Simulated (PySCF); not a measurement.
# Computed vibrations of Nd(CO3)

Nd(CO3) (singlet in the valence; each metal's 4f electrons, 4 of them, lie in its core potential, out of spins and levels). PySCF 2.14.0, RKS PBE0, Nd lcecp-0-SVP with ECP50, O def2-SVP, C def2-SVP; non-relativistic Hamiltonian with scalar-relativistic core potentials where named; density fitting; no spin-orbit coupling. Central differences of gradients.

```xyz
5

Nd    0.0000    0.0000   -0.7770
O     1.1098    0.0000    1.1609
O    -1.1098    0.0000    1.1609
C     0.0000    0.0000    1.9241
O     0.0000    0.0000    3.1283
```

Run from Python with OMP_NUM_THREADS=2. Where DIIS fails, smearing, a level shift and second-order steps follow.
It took 43 s on 2 threads of Arm Neoverse V2, with other jobs on the host.

Problem. What are the harmonic wavenumbers and infrared intensities?

Solution. Modes are labelled in C2v; negative numbers are unstable modes, those under 60 cm⁻¹ near the noise; a finer grid moves soft modes by up to 10 cm⁻¹.
```json
{"cm⁻¹": "101", "km/mol": "6.0", "symmetry": "b1"}
{"cm⁻¹": "314", "km/mol": "7.9", "symmetry": "b2"}
{"cm⁻¹": "351", "km/mol": "69.9", "symmetry": "a1"}
{"cm⁻¹": "680", "km/mol": "0.1", "symmetry": "b2"}
{"cm⁻¹": "747", "km/mol": "80.3", "symmetry": "a1"}
{"cm⁻¹": "842", "km/mol": "26.5", "symmetry": "b1"}
{"cm⁻¹": "1011", "km/mol": "78.5", "symmetry": "a1"}
{"cm⁻¹": "1168", "km/mol": "299.6", "symmetry": "b2"}
{"cm⁻¹": "1870", "km/mol": "759.6", "symmetry": "a1"}
```

Problem. Is this a minimum?

Solution. Yes. Ideal gas at 298.15 K and 1 bar: S = 323.7 J/(mol K), Cp = 66.6 J/(mol K), H − H(0 K) = 14.7 kJ/mol (rigid rotor, harmonic modes, spin degeneracy alone, that of the 4f electrons in the core included).

An lcecp potential fixes the number of 4f electrons, so in runs with it no electron can move into or out of that shell; real Nd(II) is rare or takes another configuration.
